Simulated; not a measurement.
Species: He. Configuration: [He].

All-electron calculation, scalar-relativistic Kohn-Sham, BLYP, spin-unpolarised, spherical densities, finite nucleus; Gaussian nuclear charge, rms radius 1.6755 fm. Program: a radial shooting solver on a logarithmic mesh with Libxc functionals.

Energy parts (eV):
part                    energy
total                  -79.109
kinetic                 78.214
electron-nucleus      -183.643
Hartree                 55.221
exchange-correlation   -28.901

Orbitals (lengths in bohr, moments of r in powers of bohr; r(max) is where P^2 peaks):
| orbital | occ. | eigenvalue (eV) | r(max) | <1/r> | <r^2> |
|---|---|---|---|---|---|
| 1s | 2 | -15.9160 | 0.5569 | 1.687 | 1.256 |

The highest occupied level is 1s at -15.916 eV. Summed over all electrons, <r^2> = 2.512 bohr^2, which gives a Langevin (diamagnetic) susceptibility term of -1.99 x 10^-6 cm^3/mol. The density falls to 0.001 e/bohr^3 at r = 2.56 bohr. The electron density at the nucleus is 3.752 e/bohr^3 (large components only).

The run behind this took 0.2 s of wall time on one thread (processor not recorded).
